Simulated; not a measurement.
Molecule: CaO, net charge 0, singlet state. 
Geometry from a B3LYP-D3(BJ)/def2-TZVP optimisation:
SMILES: [O]=[Ca]
```xyz
2

Ca     0.0000     0.0000    -0.5211
O      0.0000     0.0000     1.3028
```

Wanted: vertical ionisation energy (to the doublet state of charge +1; each state is the SCF solution reached for its spin; for the singlet T1 is 0.037), in eV. Frozen core in correlated methods unless marked; unrestricted references for open shells; no spin-orbit coupling. Frozen are the shells of the preceding noble gas and the d and f shells that filled before the atom's block. The outer core of K, Ca and their heavier congeners is not correlated, a term that matters for these elements. Non-relativistic. CBS(X,Y): correlation extrapolated as X^-3; Hartree-Fock from the larger set. The bracket is a focal-point correction in the basis named.

| level | program | vertical ionisation energy (eV) |
|---|---|---|
| HF/def2-SVPD | unnamed code | (withheld) |
| SVWN5/def2-TZVPD | unnamed code | 7.78 |
| r2SCAN/def2-TZVPD | unnamed code | (withheld) |
| B3LYP/def2-TZVPD | unnamed code | 7.04 |
| PBE0/def2-TZVPD | unnamed code | 6.80 |
| BHLYP/def2-TZVPD | unnamed code | 6.24 |
| wB97M-V/def2-TZVPD | unnamed code | 6.72 |
| RI-MP2/def2-TZVPPD | unnamed code | 6.96 |
| RI-MP2/def2-QZVPPD | unnamed code | 7.08 |
| SCS-MP2/def2-SVPD | unnamed code | (withheld) |
| SCS-MP2/def2-QZVPPD | unnamed code | 6.85 |
| CCSD/def2-TZVPPD | unnamed code | (withheld) |
| CCSD/def2-QZVPPD | unnamed code | 6.28 |
| CCSD/CBS(def2-TZVPPD,def2-QZVPPD) | unnamed code | 6.31 |
| CCSD(T)/def2-SVPD | unnamed code | 6.42 |
| CCSD(T)/def2-TZVPPD | unnamed code | 6.45 |
| RI-MP2/CBS(def2-TZVPPD,def2-QZVPPD)+[CCSD(T)-MP2]/def2-SVPD | unnamed code | (withheld) |
| RI-MP2/CBS(def2-TZVPPD,def2-QZVPPD)+[CCSD(T)-MP2]/def2-TZVPPD | unnamed code | 6.62 |
| RI-MP2/CBS(def2-TZVPPD,def2-QZVPPD)+[CCSD(T)-MP2]/def2-QZVPPD | unnamed code | 6.61 |
| CCSD(T)/CBS(def2-TZVPPD,def2-QZVPPD) | unnamed code | 6.61 |

Question: Complete the blanks.

Answer: 
- HF/def2-SVPD, vertical ionisation energy (eV): 4.34
- r2SCAN/def2-TZVPD, vertical ionisation energy (eV): 6.90
- SCS-MP2/def2-SVPD, vertical ionisation energy (eV): 6.68
- CCSD/def2-TZVPPD, vertical ionisation energy (eV): 6.18
- RI-MP2/CBS(def2-TZVPPD,def2-QZVPPD)+[CCSD(T)-MP2]/def2-SVPD, vertical ionisation energy (eV): 6.64
